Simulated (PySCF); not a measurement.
Correlation energy of At²⁺ (astatine, charge +2)

[Xe] 4f14 5d10 6s2 6p2 7s1, high-spin 4P determinant (an excited configuration). All numbers are calculated (PySCF 2.14, scalar relativity through the core potential, in aug-cc-pwCVDZ-PP with ECP60MDF). Frozen: 5s2 5p6 5d10; 5 electrons correlated.

MP2 pair energies summed by pair of shells (mhartree):

```
 pair  energy  share (%)
6s-6p  -21.20       44.7
6s-6s  -10.06       21.2
6s-7s   -6.92       14.6
6p-7s   -5.88       12.4
6p-6p   -3.32        7.0
```

Total MP2 correlation energy: -47.40 mhartree.

Same-spin part -13.11 and opposite-spin part -34.29 mhartree; SCS-MP2 scales them by 1/3 and 6/5 to -45.52 mhartree.

Spin-orbit coupling is strong in this species, so the high-spin LS determinant is a model state.
